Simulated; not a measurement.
Cm33+, configuration [Kr] 4d10 4f14 5s2 5p1 (the NIST ground configuration). Method: Dirac Kohn-Sham, PBE, spin-unpolarised, spherical densities, point nucleus; open shells are shared between the two j in proportion to 2j + 1; computed with a radial shooting solver on a logarithmic mesh with Libxc functionals.

Spin-orbit splittings of the eigenvalues, e(l+1/2) - e(l-1/2), with zeta = 2 splitting/(2l+1) and mean radii in bohr:

shell  occ.  splitting (eV)  zeta (eV)  <r> j=l-1/2  <r> j=l+1/2
2p        6            4749       3166      0.04251      0.05331
3p        6            1110      740.3       0.1290       0.1482
3d       10               ?          ?       0.1274       0.1330
4p        6           302.4      201.6       0.2932       0.3290
4d       10           55.71      22.28       0.3222       0.3324
4f       14           15.53      4.439       0.3132       0.3179
5p        1           98.02      65.35       0.5760       0.6283
5d        0           18.21      7.282       0.6491       0.6627

Estimate the 3d splitting.

Answer. 220.0 eV (zeta = 87.99 eV).

Timing: the calculation behind this took 0.12 s of wall time on one thread (processor not recorded).
